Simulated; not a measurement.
Reaction (formal exchange of groups at the Si–N bond): `N[Si](Cl)(Cl)Cl` + `B/C(O)=C/C` → `B[Si](Cl)(Cl)Cl` + `C/C=C(\N)O`

Gas-phase electronic energies from the program, PBE0-D4/def2-TZVP geometries. CBS: MP2 limit from def2 TZ/QZ plus the TZ coupled-cluster correction, frozen cores. Double bonds are as drawn, so ΔE can hold a change between cis and trans. DFT in def2-TZVPP. One conformer a species, not always the lowest.

CCSD(T)/CBS gives +1.69 eV.

(1) Another level gave +1.67 eV. Which?
A. r2SCAN/def2-TZVPP
B. ωB97X-V/def2-TZVPP
C. MP2/def2-TZVPP
D. PBE-D4/def2-TZVPP

Largest T1 diagnostic among the species: 0.012.

Results:

(1) A. r2SCAN 1.67, ωB97X-V 1.59, PBE-D4 1.54, MP2/def2-TZVPP 1.73 eV.

CCSD(T)/CBS has its own doubt, a few kJ/mol and more with outer-core shells, so smaller differences from it don't rank the levels.

Wall-clock times of runs on species here: CCSD(T)/def2-TZVPP single point (4 runs), 36 s to 2.7 min each. They ran on 4 threads of various AMD EPYC, Arm Neoverse and Intel Xeon processors. Shared hosts; development build.
